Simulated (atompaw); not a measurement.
Mn (Z = 25) PAW (atompaw): all-electron and pseudo phase curves

* Element: manganese (Mn)
* Generator: atompaw 4.2.0.5
* Type: PAW
* Functional: PBE
* Relativity: scalar-relativistic
* Frozen core: [Ar]
* Valence charge: 7
* Reference configuration: 3d5 4s1 4p0 (charge +1)
* Partial waves: 4s (bound): rc 3.00 bohr; 4s channel at -0.25 Ry: rc 3.00 bohr; 4p (bound, empty): rc 3.00 bohr; 4p channel at 0.55 Ry: rc 3.00 bohr; 3d (bound): rc 1.10 bohr; 3d channel at 0.45 Ry: rc 1.10 bohr
* Local potential: bessel scheme, radius 2.40 bohr
* Core correction: smooth core density matched at 2.35 bohr
* Augmentation charge: besselshape compensation charge, radius 2.35 bohr; PAW radius 3.00 bohr; waves and projectors: custom rrkj vanderbiltortho

The phase is arctan(r·u′/u) with u = r·R(r), unwrapped; energies in Ry, scanned from -3 to 5 Ry. A pole is an energy at which the radial function vanishes at the test radius. The pseudo phase is shifted by a multiple of π to meet the all-electron one at the reference energy, and phase errors are pseudo minus all-electron; the curves can meet again beyond the range given. Levels narrower than the energy grid can be missing from the lists of poles.

For each channel, where are the poles, and over which energies does the pseudopotential scatter like the atom?

```tsv
channel	radius (bohr)	reference energy (Ry)	poles, all-electron	poles, pseudo	unbroken range about the reference energy with phases within 0.05 rad	phase error 1 Ry above the reference energy (rad)
s	3.00	-0.87	0.16	0.16, 3.45	below 1.8	-0.000
p	3.00	-0.53	0.97	0.97	below 2.8	-0.000
d	3.00	-1.10	-1.02, 2.41	-1.02, 2.43	below 4.2	+0.000
```

Phases in the p channel:

```tsv
E (Ry)	all-electron	pseudo
-3.00	1.341	1.340
-2.52	1.309	1.308
-2.04	1.260	1.259
-1.56	1.172	1.172
-1.08	0.967	0.966
-0.60	0.175	0.175
-0.12	-1.080	-1.080
0.36	-1.417	-1.417
0.84	-1.547	-1.547
1.32	-1.626	-1.627
1.80	-1.695	-1.698
2.28	-1.778	-1.788
2.76	-1.917	-1.966
3.24	-2.292	-2.700
3.72	-3.575	-4.189
4.20	-4.291	-4.514
4.68	-4.490	-4.629
```

Cost: the atompaw run behind this took 2.7 s on one thread (processor not recorded).
